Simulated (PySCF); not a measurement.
An unknown shows these calculated signals:

1H NMR (600 MHz, computed): δ 7.54 (m, 2H), 7.07 (t, 1H), 6.93 (d, 2H), 4.44 (s, 2H), 3.63 (s, 3H).

13C{1H} NMR (computed): δ 162.8 (C), 139.7 (CH), 126.5 (CH), 122.7 (CH), 48.3 (CH3).

PySCF 2.14 calculation with HF/pcSseg-1 with gauge-including orbitals and PBE0-D3(BJ)/def2-SVP geometry; a single conformation, gas phase, relativity neglected, equivalent nuclei averaged.

References, each an isolated molecule treated in the same way: 1H (σref 31.69), 13C (σref 190.85) against TMS.

Q: Which of these does the molecule contain: a Si–H bond, a CF3 group, a benzene ring, a heteroaromatic ring, an NH or NH2 group?

A: 
- A Si–H bond: yes (δH 4.44 (s)).
- A CF3 group: no.
- A benzene ring: yes.
- A heteroaromatic ring: no.
- An NH or NH2 group: no.

The data belong to SMILES c1(O[SiH2]OC)ccccc1, C₇H₁₀O₂Si; they needn't prove each group on their own.

Carbon signals by region: 1 in the far downfield region (above 160 ppm), 3 in the sp2 and nitrile region (100–160 ppm), 1 below 50 ppm. Above 160 ppm: 162.8, aromatic carbon bearing oxygen.

Shifts are as computed. Against solution values, carbons near 30 ppm lie about -0 ppm off and those near 130 ppm about +7 ppm. Of 1211 compounds with measured shifts, 218 miss one by over three times the rms of a fit or turn the order of signals round; such compounds aren't used in these exercises. Multiplicities follow the n + 1 count of equivalent neighbours, as no J values were calculated; m marks all less simple cases, F and P coupling included.

The HF/pcSseg-1 NMR shielding run behind this (20 atoms in its input) needed 17 s of wall time on one thread of Intel Xeon 6975P-C, with a peak memory of 1.2 GiB. The host was shared with other jobs, which can slow a run.
